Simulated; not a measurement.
Reactions of CH₃BrGe (`[CH3][Ge][Br]`).

Gas-phase electronic energies from the program, PBE0-D4/def2-TZVP geometries. CBS: MP2 limit from def2 TZ/QZ plus the TZ coupled-cluster correction, frozen cores. This one scheme is used for every species. Functionals use def2-TZVPP. def2 core potentials past Kr. For Br, Ga, Ge, In, Se outer-core shells are correlated without core-valence functions, which leaves a few kJ/mol of doubt a bond. Scalar relativity is left out up to krypton. Each species was taken in one conformer, which may not be the lowest.

| reaction | CCSD(T)/CBS(def2) (kJ/mol) |
| --- | --- |
| `[CH3][Ge][Br]` + `[Cl][In]([Cl])[SeH]` → `[Cl][Ge][Br]` + `[CH3][In]([Cl])[SeH]` | ? |
| `[CH3][Ge][Br]` + `[NH2][AlH][Cl]` → `C[NH][AlH][Cl]` + `[GeH][Br]` | 91 |
| `[CH3][Ge][Br]` + `CC(C)(O)F` → `[F][Ge][Br]` + tert-butanol | -121 |
| `[CH3][Ge][Br]` + `[OH][GaH2]` → `C[O][GaH2]` + `[GeH][Br]` | ? |
| `[CH3][Ge][Br]` + `C=CC(C)S` → `[SH][Ge][Br]` + `C=CC(C)C` | -116 |
| `[CH3][Ge][Br]` + HBr → `[Br][Ge][Br]` + CH₄ | -148 |

Q: Fill in the missing values. (An estimate is asked.)

A: the program gave: `[CH3][Ge][Br]` + `[Cl][In]([Cl])[SeH]` → `[Cl][Ge][Br]` + `[CH3][In]([Cl])[SeH]`: -17.0 kJ/mol; `[CH3][Ge][Br]` + `[OH][GaH2]` → `C[O][GaH2]` + `[GeH][Br]`: +108.0 kJ/mol.

Largest T1 diagnostic: 0.015, for `C[O][GaH2]`.

Wall-clock times of runs on species here (2 to 15 atoms): PBE0-D4/def2-TZVPP single point (18 runs), 0.25 to 6.5 s each; PBE0-D4/def2-TZVP vibrational analysis (15 runs), 1.7 s to 4.2 min each. They ran on 2 to 4 threads of various AMD EPYC and Arm Neoverse processors (where recorded). Some hosts were shared, and the program was a development build.
